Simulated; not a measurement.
Species: At3+. Configuration: [Hg] 6p2.

All-electron calculation, non-relativistic Kohn-Sham, r2SCAN, spin-polarised, spherical densities, point nucleus; open shells are filled with parallel spins first (spin-orbit coupling, left out, can overturn this in heavy ions); meta-GGA in the generalised Kohn-Sham scheme; relativity is left out, which matters for an element this heavy. Program: a radial shooting solver on a logarithmic mesh with Libxc functionals.

Energy parts (hartree):
total: -21269.2640
kinetic: 21264.6253
electron-nucleus: -50474.4101
Hartree: 8324.3477
exchange-correlation: -383.8270

Orbitals (lengths in bohr, moments of r in powers of bohr; r(max) is where P^2 peaks):
| orbital | occ. | eigenvalue (hartree) | <r^4> | <r> | <r^2> | r(max) |
|---|---|---|---|---|---|---|
| 1s up | 1 | -3133.886 | 4.519e-07 | 0.01780 | 0.0004235 | 0.01182 |
| 1s down | 1 | -3133.883 | 4.519e-07 | 0.01780 | 0.0004235 | 0.01182 |
| 2s up | 1 | -534.8329 | 0.00007174 | 0.07474 | 0.006545 | 0.06406 |
| 2s down | 1 | -534.8327 | 0.00007174 | 0.07474 | 0.006545 | 0.06406 |
| 2p up | 3 | -515.6226 | 0.00004473 | 0.06311 | 0.004819 | 0.04966 |
| 2p down | 3 | -515.6210 | 0.00004473 | 0.06311 | 0.004819 | 0.04966 |
| 3s up | 1 | -130.9617 | 0.002371 | 0.1873 | 0.03994 | 0.1740 |
| 3s down | 1 | -130.9612 | 0.002371 | 0.1873 | 0.03994 | 0.1740 |
| 3p up | 3 | -121.7619 | 0.002079 | 0.1781 | 0.03663 | 0.1634 |
| 3p down | 3 | -121.7607 | 0.002079 | 0.1781 | 0.03663 | 0.1634 |
| 3d up | 5 | -104.6140 | 0.001358 | 0.1550 | 0.02800 | 0.1281 |
| 3d down | 5 | -104.6126 | 0.001358 | 0.1550 | 0.02800 | 0.1281 |
| 4s up | 1 | -31.39952 | 0.04901 | 0.4058 | 0.1853 | 0.3839 |
| 4s down | 1 | -31.39735 | 0.04900 | 0.4058 | 0.1852 | 0.3839 |
| 4p up | 3 | -27.26414 | 0.05173 | 0.4075 | 0.1882 | 0.3819 |
| 4p down | 3 | -27.26161 | 0.05171 | 0.4075 | 0.1882 | 0.3819 |
| 4d up | 5 | -19.62189 | 0.05758 | 0.4092 | 0.1926 | 0.3718 |
| 4d down | 5 | -19.61909 | 0.05755 | 0.4091 | 0.1925 | 0.3719 |
| 4f up | 7 | -9.22544 | 0.07314 | 0.4096 | 0.1983 | 0.3245 |
| 4f down | 7 | -9.22237 | 0.07308 | 0.4095 | 0.1982 | 0.3245 |
| 5s up | 1 | -6.67557 | 1.069 | 0.8812 | 0.8675 | 0.8209 |
| 5s down | 1 | -6.66904 | 1.069 | 0.8816 | 0.8682 | 0.8214 |
| 5p up | 3 | -5.21137 | 1.400 | 0.9341 | 0.9802 | 0.8564 |
| 5p down | 3 | -5.20552 | 1.392 | 0.9341 | 0.9794 | 0.8570 |
| 5d up | 5 | -2.75974 | 3.052 | 1.101 | 1.387 | 0.9577 |
| 5d down | 5 | -2.74972 | 2.933 | 1.095 | 1.368 | 0.9577 |
| 6s up | 1 | -1.57813 | 32.04 | 2.069 | 4.759 | 1.888 |
| 6s down | 1 | -1.48634 | 31.23 | 2.049 | 4.679 | 1.871 |
| 6p up | 2 | -1.20945 | 50.50 | 2.313 | 5.952 | 2.099 |
| 6p down | 0 | -1.11063 | 48.23 | 2.287 | 5.823 | 2.090 |

The highest occupied level is 6p up at -32.911 eV. The density falls to 0.001 e/bohr^3 at r = 3.87 bohr. Virial ratio -V/T = 2.00022. The spin density at the nucleus is -1.838 e/bohr^3 (1s -0.217, 2s 0.044, 3s 0.104, 4s 0.092, 5s 0.631, 6s -2.492). Spin moment in Bohr magnetons: 2.

Timing: the calculation behind this took 0.35 s of wall time on one thread (processor not recorded).
